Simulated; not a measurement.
An input meant for C13H24S3Ti (charge 0, singlet).

```yaml
crystal:
  periodic: [false, false, false]
  atoms:
    - {symbol: Ti, position_ang: [-0.208944, -0.214389, -0.693399]}
    - {symbol: C, position_ang: [1.948177, 1.759649, 1.190286]}
    - {symbol: C, position_ang: [0.854518, 0.742950, 1.224594]}
    - {symbol: C, position_ang: [-0.545746, 0.991182, 1.358696]}
    - {symbol: C, position_ang: [-1.177588, 2.334799, 1.532033]}
    - {symbol: C, position_ang: [-1.212109, -0.276469, 1.463237]}
    - {symbol: C, position_ang: [-2.681600, -0.501484, 1.621724]}
    - {symbol: C, position_ang: [-0.224192, -1.301212, 1.407756]}
    - {symbol: C, position_ang: [-0.472932, -2.761948, 1.607311]}
    - {symbol: C, position_ang: [1.054821, -0.669501, 1.241917]}
    - {symbol: C, position_ang: [2.393064, -1.339651, 1.196191]}
    - {symbol: H, position_ang: [2.429278, 1.843479, 2.181388]}
    - {symbol: H, position_ang: [1.569946, 2.758153, 0.927911]}
    - {symbol: H, position_ang: [2.729174, 1.484370, 0.463715]}
    - {symbol: H, position_ang: [-2.236911, 2.331186, 1.240045]}
    - {symbol: H, position_ang: [-0.676290, 3.103305, 0.926168]}
    - {symbol: H, position_ang: [-1.121588, 2.644221, 2.590765]}
    - {symbol: H, position_ang: [-3.014912, -1.369841, 1.032224]}
    - {symbol: H, position_ang: [-2.942023, -0.694770, 2.677637]}
    - {symbol: H, position_ang: [-3.260516, 0.368407, 1.281792]}
    - {symbol: H, position_ang: [-1.453219, -3.061711, 1.210775]}
    - {symbol: H, position_ang: [-0.447525, -3.009719, 2.683725]}
    - {symbol: H, position_ang: [0.288769, -3.384213, 1.115113]}
    - {symbol: H, position_ang: [2.307808, -2.418960, 1.002150]}
    - {symbol: H, position_ang: [2.917389, -1.222317, 2.161717]}
    - {symbol: H, position_ang: [3.035501, -0.901001, 0.416057]}
    - {symbol: S, position_ang: [1.563462, 0.427249, -2.102037]}
    - {symbol: C, position_ang: [1.543698, 2.243021, -2.287522]}
    - {symbol: H, position_ang: [2.244331, 2.508507, -3.092994]}
    - {symbol: H, position_ang: [1.868976, 2.738820, -1.362189]}
    - {symbol: H, position_ang: [0.531095, 2.593004, -2.539030]}
    - {symbol: S, position_ang: [-1.772681, 1.335680, -1.361356]}
    - {symbol: C, position_ang: [-1.902797, 1.026220, -3.158643]}
    - {symbol: H, position_ang: [-0.902709, 0.947685, -3.611501]}
    - {symbol: H, position_ang: [-2.457411, 1.863737, -3.607395]}
    - {symbol: H, position_ang: [-2.440686, 0.083426, -3.336035]}
    - {symbol: S, position_ang: [-1.233849, -2.050400, -1.633540]}
    - {symbol: C, position_ang: [0.488151, -2.647278, -1.732228]}
    - {symbol: H, position_ang: [0.833776, -2.668299, -2.776028]}
    - {symbol: H, position_ang: [0.578592, -3.644506, -1.275784]}
    - {symbol: H, position_ang: [1.205684, -1.991360, -1.185226]}
basis:
  gaussian: {orbitals: def2-mTZVPP, final_grid: {core_spheres: 1, valence_spheres: 1, degree: 3}}
hamiltonian: {xc: {name: PBE}}
scf: {lower_state_search: full}
output: {forces: true}
```

```sh
$ dft run in.yaml --threads 2 --pin off --events-out ev --progress --plain --max-ram 32768MiB --backend cuda --devices 0, --max-vram 18GiB
```

Shortened log:

```
Functional definition: PBE
4870 factors; their error is unknown
mean field evaluation 1: about -69416.8808 eV, gradient 1.4e2 eV
mean field evaluation 2: about -69142.2021 eV, gradient 3.3e2 eV
mean field evaluation 4: about -69443.4964 eV, gradient 9.4e1 eV
mean field evaluation 8: about -69463.9790 eV, gradient 2.2e1 eV
mean field evaluation 16: about -69553.1471 eV, gradient 6.0e1 eV
mean field evaluation 32: about -69697.5951 eV, gradient 1.9e1 eV
mean field evaluation 64: about -69699.6900 eV, gradient 7.2e0 eV
mean field evaluation 96: about -69587.2900 eV, gradient 5.1e1 eV
mean field evaluation 128: about -69653.8016 eV, gradient 3.5e1 eV
mean field evaluation 160: about -69597.6014 eV, gradient 4.6e1 eV
a density is far from that of the atoms, so the factors are made again for it
5319 factors; integrals over basis functions are off by at most 1.3e-3 eV
mean field evaluation 192: about -69464.8028 eV, gradient 2.3e0 eV
mean field evaluation 224: about -69700.0044 eV, gradient 2.6e-5 eV
mean field -69700.00444371 eV, -2561.4279189465 hartree, gradient 2.6e-5 eV, S^2 0.000000; 0 other end points of the search recorded, 0 dependent functions left out
reference -69700.00484203 eV, -2561.4279335846 hartree; 86, 86 occupied and 395, 395 virtual orbitals, 5319 factors
Total energy: -69700.00484203 eV, -2561.4279335846 hartree
Atom 0 force   -45.343972   -86.768733    24.130501 eV/Å
Atom 1 force   152.647933    -0.173077   222.497036 eV/Å
Atom 2 force  -130.891005    55.010850  -178.185006 eV/Å
Atom 3 force    37.374977     5.204396    20.153384 eV/Å
Atom 4 force   -10.760649   -15.496196   -10.350544 eV/Å
Atom 5 force    85.423635   -45.483736   -15.997768 eV/Å
Atom 6 force   -21.494669    65.564441    31.994952 eV/Å
Atom 7 force   -17.180282    29.768391  -117.928581 eV/Å
Atom 8 force     5.889582    39.569202    16.500783 eV/Å
Atom 9 force    49.679923   -13.987911    70.022020 eV/Å
Atom 10 force   -19.229127    18.904529   -13.228942 eV/Å
Atom 11 force    -3.591482     2.693043    -3.726036 eV/Å
Atom 12 force   -24.440219   -16.667084   -43.272029 eV/Å
Atom 13 force   -11.607373    -0.798362     6.342098 eV/Å
Atom 14 force     1.954638    -0.742134     5.361550 eV/Å
Atom 15 force    -4.397635   -10.948240    -1.282876 eV/Å
Atom 16 force     6.087989    -1.595065    -1.425517 eV/Å
Atom 17 force   -45.990913    10.844055    28.107546 eV/Å
Atom 18 force     7.196776   -10.550115    -3.452612 eV/Å
Atom 19 force     2.540161    -3.681622    -0.047234 eV/Å
Atom 20 force     9.107278   -14.828835   -18.049708 eV/Å
Atom 21 force     1.209217     5.500815    -7.546543 eV/Å
Atom 22 force     0.895745     6.882932     5.925309 eV/Å
Atom 23 force    -4.689071     8.602982    -0.818631 eV/Å
Atom 24 force    -6.262867     1.861713    -1.607388 eV/Å
Atom 25 force    -7.817465     1.399049     2.381684 eV/Å
Atom 26 force     7.842648    11.746346    -0.214077 eV/Å
Atom 27 force    -4.309312     3.467502     2.602004 eV/Å
Atom 28 force    -4.457238    -1.612271     3.507068 eV/Å
Atom 29 force   -16.191877    -6.846938    -2.779912 eV/Å
Atom 30 force     5.139231    -1.917989     6.601128 eV/Å
Atom 31 force    -5.793623    -3.705750    -7.595145 eV/Å
Atom 32 force    -1.108572    -1.930236    -2.885712 eV/Å
Atom 33 force    -5.989826    -4.404049     5.100462 eV/Å
Atom 34 force     3.144112    -4.885932     1.082796 eV/Å
Atom 35 force     2.685220     4.529802    -2.011078 eV/Å
Atom 36 force    64.600006   -28.394051     8.742809 eV/Å
Atom 37 force   -62.532006   -13.998534   -50.272890 eV/Å
Atom 38 force     1.704132     9.254069     1.417705 eV/Å
Atom 39 force    13.546250     9.778834    21.317122 eV/Å
Atom 40 force    -4.590268    -1.166091    -1.109725 eV/Å
Dipole moment:     0.860451     4.100757     0.838795 e Å
```

In this input the integration grid is far too coarse. The run converged. The result belongs to that input, not to the species as meant.

Run time: the calculation behind this (41 atoms in its input) took 48 s of wall time on one NVIDIA H100 GPU, with 2 threads of AMD EPYC 7R13. The host and GPU were shared, and the program was a development build.
